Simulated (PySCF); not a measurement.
**Bond curve of MgAt**

Set-up: PySCF, scalar-relativistic core potentials, basis sets Mg def2-SVPD, At def2-SVPD with ECP60. Energies in eV from Mg + At in their ground configurations at the same level. State: ²Σ⁺ (doublet), unpaired electrons σ ↑.

All columns are r²SCAN. A positive dipole means Mg(−)At(+).

```
R (Å)  E (eV)  μ (D)  Mulliken charge on Mg (basis-dependent)  HOMO (eV)  LUMO (eV)  Mayer bond order  ⟨S²⟩
2.334  -1.570  -1.60                                     0.16      -4.65      -2.85              1.33  0.75
2.443  -1.947  -2.03                                     0.20      -4.77      -2.98              1.25  0.75
2.551  -2.151  -2.49                                     0.24      -4.90      -3.11              1.17  0.75
2.633  -2.223  -2.85                                     0.27      -4.99      -3.22              1.12  0.75
2.714  -2.242  -3.21                                     0.30      -5.08      -3.32              1.07  0.75
2.795  -2.222  -3.58                                     0.33      -5.17      -3.43              1.02  0.75
2.904  -2.150  -4.06                                     0.36      -5.28      -3.57              0.97  0.75
3.040  -2.012  -4.64                                     0.39      -5.40      -3.74              0.91  0.75
3.203  -1.808  -5.30                                     0.41      -5.53      -3.94              0.85  0.76
3.420  -1.516  -6.03                                     0.43      -5.41      -4.18              0.79  0.76
```

A fit through these points gives, at Re = 2.709 Å, μ = -3.19 D and dμ/dR = -4.47 D/Å; the reduced mass is 21.53 u.

Q: How strong is the fundamental in the double-harmonic approximation, I = 42.26·(dμ/dR)²/μred km/mol?

A: I = 42.26·(-4.47)²/21.53 = 39.2 km/mol at r²SCAN.

These are scalar-relativistic numbers at best; spin–orbit coupling would shift them, the dissociation energy most. The state is the lowest determinant that a PBE0 search found; another state may lie lower at other levels.
